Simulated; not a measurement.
Task: All-electron atom: Bk I in [Hg] 5f9 6p4 7s2 7p2 (not the ground configuration). Calculated with a radial shooting solver on a logarithmic mesh with Libxc functionals: scalar-relativistic Kohn-Sham, BP86, spin-polarised, spherical densities, finite nucleus; open shells are filled with parallel spins first (spin-orbit coupling, left out, can overturn this in heavy ions); Fermi nuclear charge, rms radius 5.82 fm (estimated from 0.836 A^(1/3) + 0.57 fm). Some entries of the table are withheld. Estimate them.

| orbital | occ. | eigenvalue (Ry) | <1/r> (bohr^-1) | <r^2> (bohr^2) |
|---|---|---|---|---|
| 1s up | 1 | -9707.860 | 135.3 | 0.0002247 |
| 1s down | 1 | -9707.853 | 135.3 | 0.0002247 |
| 2s up | 1 | -1853.625 | 31.93 | 0.003332 |
| 2s down | 1 | -1853.620 | 31.93 | 0.003332 |
| 2p up | 3 | -1510.660 | 25.86 | 0.003068 |
| 2p down | 3 | -1510.653 | 25.86 | 0.003068 |
| 3s up | 1 | -476.4686 | 11.71 | 0.02136 |
| 3s down | 1 | -476.4195 | 11.71 | 0.02135 |
| 3p up | 3 | -382.4098 | 10.02 | 0.02340 |
| 3p down | 3 | -382.3579 | 10.02 | 0.02340 |
| 3d up | 5 | -307.1413 | 9.237 | 0.01958 |
| 3d down | 5 | -307.0996 | 9.237 | 0.01958 |
| 4s up | 1 | -125.6174 | 5.129 | 0.09741 |
| 4s down | 1 | -125.5817 | 5.128 | 0.09742 |
| 4p up | 3 | -94.94592 | 4.448 | 0.1153 |
| 4p down | 3 | -94.91488 | 4.448 | 0.1153 |
| 4d up | 5 | -66.30733 | 4.016 | 0.1250 |
| 4d down | 5 | -66.27302 | 4.016 | 0.1250 |
| 4f up | 7 | -36.80678 | 3.677 | 0.1203 |
| 4f down | 7 | -36.75643 | 3.677 | 0.1202 |
| 5s up | 1 | -29.11546 | 2.352 | 0.4048 |
| 5s down | 1 | -28.96179 | 2.357 | 0.4034 |
| 5p up | 3 | -19.40972 | 2.010 | 0.5198 |
| 5p down | 3 | -19.21688 | 2.016 | 0.5172 |
| 5d up | 5 | -9.80533 | 1.680 | 0.7099 |
| 5d down | 5 | -9.57154 | 1.688 | 0.7045 |
| 6s up | 1 | -4.87525 | 1.008 | 1.922 |
| 6s down | 1 | -4.57168 | 1.005 | 1.941 |
| 6p up | 3 | -2.53533 | 0.7991 | 2.934 |
| 6p down | 1 | -2.26969 | 0.7849 | 3.046 |
| 5f up | 7 | -1.12930 | 1.132 | 1.653 |
| 5f down | 2 | -0.85278 | 1.129 | 1.716 |
| 7s up | 1 | -0.60605 | 0.3774 | 12.48 |
| 6d up | 0 | -0.52726 | 0.5081 | 7.382 |
| 7s down | 1 | -0.51218 | 0.3694 | 13.02 |
| 6d down | 0 | -0.37843 | 0.4760 | 8.396 |
| 7p up | 2 | -0.23706 | 0.2682 | (1) |
| 7p down | 0 | -0.16084 | 0.2538 | (2) |

Result: 
(1) 7p up <r^2> (bohr^2): 24.02
(2) 7p down <r^2> (bohr^2): 27.89

Timing: the run behind this took 0.48 s of wall time on one thread of Arm Neoverse N1. The host was shared with other jobs.
